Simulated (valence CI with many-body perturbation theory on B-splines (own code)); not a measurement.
**Level structure of At70+**

Level of theory: relativistic CI+MBPT: five valence electrons over a frozen Dirac-Fock core [Ne], a basis of 11 s, 11 p, 10 d, 8 f, 5 g, 2 h functions for each j, with the one-electron correlation potential Σ1, the two-electron term Σ2, the three-electron term Σ3, Breit, model QED; selected CI, second order for the rest, scaled by the run's own slope (own B-spline code, finite nucleus).

No measured spectrum was set against this ion. As an estimate, large intervals hold to a few tenths of a per cent, small ones and those within an open d or f shell to about a per cent. Among the levels kept, up to 3200 cm⁻¹ of a level comes from second order outside the variational space, and about a tenth of that is noise between levels of different J, which matters for small intervals.

Levels 136 to 171 of 171, with energies above the lowest level, (3s^2 3p1/2^2 3p3/2) J=3/2. "Leading %" is the weight of the configuration and term that name the level; weights of strongly mixed levels are sums over their largest components and can fall short. In the jj column 3d3/2^4 stands for four electrons in 3d with j = 3/2. Lifetimes count E1, E2, E3, M1 and M2 decay at the calculated energies, and are blank where another channel may lead or the interval is too uncertain; long ones can be off by a factor of two.

```csv
No.,Configuration,Term,J,E (eV),Leading %,g,Lifetime,Second component,Leading jj
136,3s.3p3.3d,2D°,3/2,2101.3,26,1.195,138 fs,17 % 3s.3p3.3d 2P°,3s 3p1/2 3p3/2^2 3d5/2 (76 %)
137,3s.3p2.3d2,6F,1/2,2109.7,44,0.143,600 fs,26 % 3s.3p2.3d2 4D,3s 3p1/2 3p3/2 3d3/2^2 (85 %)
138,3s2.3p.3d2,4G°,9/2,2110.2,48,1.156,75.1 fs,16 % 3s.3p3.3d 2G°,3s^2 3p3/2 3d3/2 3d5/2 (74 %)
139,3s.3p2.3d2,6G,5/2,2112.5,20,1.032,637 fs,9 % 3s.3p2.3d2 4F,3s 3p1/2 3p3/2 3d3/2^2 (76 %)
140,3s2.3p.3d2,2H°,11/2,2116.0,67,1.132,161 fs,30 % 3s2.3p.3d2 4G°,3s^2 3p3/2 3d3/2 3d5/2 (96 %)
141,3s2.3p.3d2,4F°,7/2,2118.7,29,1.206,63.5 fs,16 % 3s2.3p.3d2 4D°,3s^2 3p3/2 3d3/2 3d5/2 (71 %)
142,3s2.3p.3d2,4D°,5/2,2126.3,41,1.365,82.0 fs,29 % 3s2.3p.3d2 4P°,3s^2 3p3/2 3d3/2 3d5/2 (84 %)
143,3s2.3p.3d2,2G°,7/2,2127.0,39,1.092,119 fs,20 % 3s2.3p.3d2 4D°,3s^2 3p3/2 3d3/2 3d5/2 (93 %)
144,3s2.3p.3d2,2F°,5/2,2127.8,21,1.110,88.1 fs,16 % 3s2.3p.3d2 4P°,3s^2 3p3/2 3d3/2 3d5/2 (80 %)
145,3s.3p2.3d2,6G,7/2,2128.8,15,1.054,172 fs,11 % 3s.3p2.3d2 4H,3s 3p1/2 3p3/2 3d3/2^2 (69 %)
146,3s2.3p.3d2,4D°,3/2,2129.4,32,1.107,71.6 fs,23 % 3s2.3p.3d2 2D°,3s^2 3p3/2 3d3/2 3d5/2 (76 %)
147,3s.3p2.3d2,6F,3/2,2130.3,18,0.973,169 fs,13 % 3p4.3d 4D,3s 3p1/2 3p3/2 3d3/2^2 (56 %)
148,3p4.3d,2F,7/2,2133.1,16,1.072,264 fs,16 % 3p4.3d 2G,3p1/2^2 3p3/2^2 3d3/2 (50 %)
149,3p4.3d,4P,1/2,2134.5,34,1.297,165 fs,14 % 3p4.3d 2P,3p1/2^2 3p3/2^2 3d3/2 (65 %)
150,3s2.3p.3d2,2S°,1/2,2135.8,26,1.587,59.1 fs,19 % 3s2.3p.3d2 4P°,3s^2 3p3/2 3d3/2 3d5/2 (68 %)
151,3p4.3d,4D,5/2,2138.7,22,1.082,110 fs,14 % 3p4.3d 2F,3p1/2^2 3p3/2^2 3d3/2 (62 %)
152,3s.3p2.3d2,2G,9/2,2145.8,26,1.105,540 fs,17 % 3s.3p2.3d2 4H,3s 3p1/2 3p3/2 3d3/2^2 (97 %)
153,3s2.3p.3d2,2G°,7/2,2148.2,35,1.110,80.8 fs,20 % 3s2.3p.3d2 4D°,3s^2 3p3/2 3d3/2 3d5/2 (84 %)
154,3p4.3d,2D,3/2,2152.3,39,0.889,159 fs,12 % 3p4.3d 4F,3p1/2^2 3p3/2^2 3d3/2 (62 %)
155,3s2.3p.3d2,2G°,9/2,2154.1,67,1.076,95.9 fs,16 % 3s2.3p.3d2 2H°,3s^2 3p3/2 3d3/2 3d5/2 (89 %)
156,3s2.3p.3d2,4D°,5/2,2155.3,27,1.181,65.6 fs,23 % 3s2.3p.3d2 2D°,3s^2 3p3/2 3d3/2 3d5/2 (76 %)
157,3s2.3p.3d2,2D°,3/2,2160.1,51,0.936,96.2 fs,12 % 3s2.3p.3d2 4F°,3s^2 3p3/2 3d3/2 3d5/2 (89 %)
158,3s2.3p.3d2,4S°,3/2,2163.7,28,1.380,57.8 fs,12 % 3s2.3p.3d2 2P°,3s^2 3p3/2 3d3/2 3d5/2 (72 %)
159,3s2.3p.3d2,2F°,5/2,2169.5,65,0.932,92.1 fs,16 % 3s2.3p.3d2 2D°,3s^2 3p3/2 3d3/2 3d5/2 (87 %)
160,3s2.3p.3d2,2P°,1/2,2170.1,72,0.643,109 fs,17 % 3s2.3p.3d2 4D°,3s^2 3p3/2 3d3/2 3d5/2 (93 %)
161,3s.3p2.3d2,4F,3/2,2172.8,23,1.128,113 fs,11 % 3s.3p2.3d2 4P,3s 3p1/2 3p3/2 3d3/2^2 (87 %)
162,3s.3p2.3d2,4G,5/2,2175.8,26,0.976,87.9 fs,18 % 3s.3p2.3d2 2F,3s 3p1/2 3p3/2 3d3/2^2 (97 %)
163,3s.3p2.3d2,4P,3/2,2177.6,12,1.302,83.3 fs,10 % 3p4.3d 2D,3s 3p1/2 3p3/2 3d3/2^2 (69 %)
164,3s.3p2.3d2,2G,7/2,2182.4,28,0.933,93.7 fs,27 % 3s.3p2.3d2 4H,3s 3p1/2 3p3/2 3d3/2^2 (96 %)
165,3s.3p2.3d2,4G,5/2,2183.6,23,1.113,85.5 fs,14 % 3s.3p2.3d2 6D,3s 3p1/2 3p3/2 3d3/2^2 (95 %)
166,3s.3p2.3d2,4D,3/2,2184.9,25,1.235,76.2 fs,18 % 3s.3p2.3d2 6D,3s 3p1/2 3p3/2 3d3/2^2 (93 %)
167,3s.3p2.3d2,4P,1/2,2190.1,34,1.997,56.7 fs,25 % 3s.3p2.3d2 6D,3s 3p1/2 3p3/2 3d3/2^2 (86 %)
168,3s.3p2.3d2,4D,7/2,2192.5,11,1.189,58.9 fs,10 % 3s.3p2.3d2 4F,3s 3p1/2 3p3/2 3d3/2^2 (80 %)
169,3s.3p2.3d2,2D,5/2,2193.8,22,1.343,123 fs,19 % 3s.3p2.3d2 4P,3s 3p1/2 3p3/2 3d3/2^2 (95 %)
170,3s.3p2.3d2,2D,3/2,2215.5,12,0.930,63.2 fs,9 % 3s2.3d3 2D,3s 3p1/2 3p3/2 3d3/2^2 (66 %)
171,3s.3p2.3d2,2P,1/2,2219.4,34,1.106,53.8 fs,30 % 3s.3p2.3d2 4D,3s 3p1/2 3p3/2 3d3/2^2 (95 %)
```

Where two levels of one J and parity lie close, their mixing, g and order are uncertain.

The run behind this took 2.6 min on one thread of Arm Neoverse V1. The host was shared with other jobs, which can slow a run.
